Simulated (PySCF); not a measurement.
**Spectroscopy problems**

- geometry from GFN2-xTB
- PBE0/pcSseg-1 with gauge-including orbitals
- program: PySCF 2.14
- no solvent, rapidly exchanging positions averaged, no relativistic terms, single conformer

δ = σ(ref) − σ, references computed at the same level: 1H (σref 31.72), 13C (σref 186.93) vs TMS. Splittings of carbon signals by F and P are missing where no couplings were computed. Where no couplings were computed, multiplicities follow the n + 1 count of equivalent neighbours, and m marks all less simple cases (inequivalent or close neighbours, rings, F or P nearby). Shifts are as computed. Against solution values, carbons near 30 ppm lie about +3 ppm off and those near 130 ppm about +5 ppm; carbons on Cl a further +6 ppm. Of 1211 compounds with measured shifts, 218 miss one by over three times the rms of a fit or turn the order of signals round; such compounds aren't used in these exercises. Carbons bonded to Cl come out too deshielded. OH and NH positions are gas-phase values without hydrogen bonding to other molecules.

Question: C5H9ClF2Si. 1H NMR (600 MHz, computed): δ 6.41 (m, 1H), 4.31 (s, 3H), 2.82 (m, 2H), 2.22 (s, 3H). 13C{1H} NMR (computed): δ 143.6 (C), 136.2 (C), 121.8 (CH), 50.8 (CH2), 26.2 (CH3). What is it?

Answer: SMILES C/C([SiH3])=C(\Cl)CC(F)F. The formula gives 1 degree of unsaturation (no ring in the answer). 5 carbon signals for 5 carbons: no two carbons are equivalent. Carbon types of the structure: 2 × C, 1 × CH, 1 × CH2, 1 × CH3, leaving 3 H on heteroatoms. δC 143.6, 136.2: fully substituted alkene carbon; an sp2 carbon of a C=C bond. δC 121.8: sp3 CH bonded to 2 F; 2 electronegative neighbours deshield it. δC 26.2: allylic methyl carbon; a saturated carbon with 1 carbon neighbour and no heteroatom attached. δH 6.41: hydrogen on an sp3 CH bonded to 2 F; its carbon carries F, which withdraws density.

The data come from this structure; uniqueness wasn't tested.

Question: C5H9ClO3Si. 1H NMR (600 MHz, computed): δ 4.39 (t, 2H), 4.09 (s, 3H), 3.43 (s, 2H), 3.32 (t, 2H). 13C{1H} NMR (computed): δ 239.8, 178.9, 58.5, 53.3, 31.6. Give a structure.

Answer: `C(OC)(=O)CC(=O)[SiH2]CCl`. The formula gives 2 degrees of unsaturation (no ring in the answer). 5 carbon signals for 5 carbons: no two carbons are equivalent. Carbon types of the structure: 2 × C, 2 × CH2, 1 × CH3, leaving 2 H on heteroatoms. δC 239.8: carbonyl carbon. δC 178.9: ester carbonyl carbon; it is a carbonyl in resonance with an O or N lone pair, the region of acids, esters and amides. δC 53.3: methyl carbon bonded to O; deshielded by the electronegative neighbour. δH 4.09: hydrogen on a methyl carbon bonded to O; its carbon carries O, an electronegative neighbour.

The shifts were computed for this structure.

Question: C6H11N. 1H NMR (600 MHz, computed): δ 5.28 (m, 1H), 5.18 (m, 1H), 2.57 (m, 1H), 2.55 (m, 1H), 2.01 (m, 1H), 1.88 (m, 1H), 1.19 (s, 3H), 1.05 (br s, 2H). 13C{1H} NMR (computed): δ 172.8 (C), 110.1 (CH2), 59.7 (C), 34.4 (CH2), 29.1 (CH3), 24.4 (CH2). Give a structure.

Answer: `C1CC(=C)[C@]1(C)N`. Rings plus π bonds: 2 (1 ring in the answer). 6 carbon signals for 6 carbons: no two carbons are equivalent. Carbon types of the structure: 2 × C, 3 × CH2, 1 × CH3, leaving 2 H on heteroatoms. δC 172.8: fully substituted alkene carbon. δC 110.1: terminal =CH2 carbon; the olefinic region. δC 29.1: methyl carbon; a saturated carbon with 1 carbon neighbour and no heteroatom attached. δH 1.05: hydrogen on an amine nitrogen; exchangeable; this is the value without hydrogen bonding to other molecules.

The shifts were computed for this structure.

Run times: 3 timed runs behind this (PBE0/pcSseg-1 NMR shielding; inputs of 18 to 19 atoms) took 39 to 85 s of wall time each, on one thread of Arm Neoverse V1 or Arm Neoverse V2 (where recorded). Some hosts were shared, so the times are rough.
